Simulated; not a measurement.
`C[SiH]1[SiH2]B1[SiH3]` + `[NH2][GeH]([OH])[F]` → `[OH][GeH]([F])[SiH3]` + `C[SiH]1[SiH2]B1N`  (redistribution)

Program: an electronic-structure code. Geometries: PBE0-D4/def2-TZVP. ΔE: electronic, gas phase. CCSD(T)/CBS is the MP2 limit (def2-TZVPP, def2-QZVPP) plus CCSD(T) − MP2 in def2-TZVPP, frozen cores. DFT in def2-TZVPP. For Ge outer-core shells are correlated without core-valence functions, which leaves a few kJ/mol of doubt a bond. Scalar relativity is left out up to krypton. One conformer a species, not always the lowest.

| species | B2PLYP energy (Eh) |
| --- | --- |
| `C[SiH]1[SiH2]B1[SiH3]` | -936.39445 |
| `[NH2][GeH]([OH])[F]` | -2308.91471 |
| `[OH][GeH]([F])[SiH3]` | -2544.13127 |
| `C[SiH]1[SiH2]B1N` | -701.20320 |

Work out ΔE.

ΔE = (-2544.13127) + (-701.20320) − (-936.39445) − (-2308.91471) = -0.02531 Eh = -0.69 eV. CCSD(T)/CBS gives -0.60 eV.

Largest T1 diagnostic among the species: 0.015.

The D4 term adds +0.08 eV with B3LYP and +0.04 eV with PBE0; it sums over pairs of atoms, weighted by their polarisabilities, and B3LYP, whose exchange is more repulsive, gets the larger term. In def2-TZVPP, CCSD(T) changes the Hartree–Fock value by +0.28 eV (the triples alone add +0.07 eV) and MP2 changes it by +0.44 eV.

B3LYP here is the variant with VWN-RPA as its local correlation; programs differ in this.

Wall times of runs on species here (8 to 14 atoms): PBE0-D4/def2-TZVPP single point (4 runs), 2.7 to 4.4 s each; MP2/def2-QZVPP single point (4 runs), 17 to 34 s each; PBE0-D4/def2-TZVP vibrational analysis (2 runs), 94 s to 2.5 min each; CCSD(T)/def2-TZVPP single point (4 runs), 2.1 to 12 min each. They ran on 2 to 4 threads of Arm Neoverse V1 or Arm Neoverse V2. The hosts were shared, and the program was a development build.
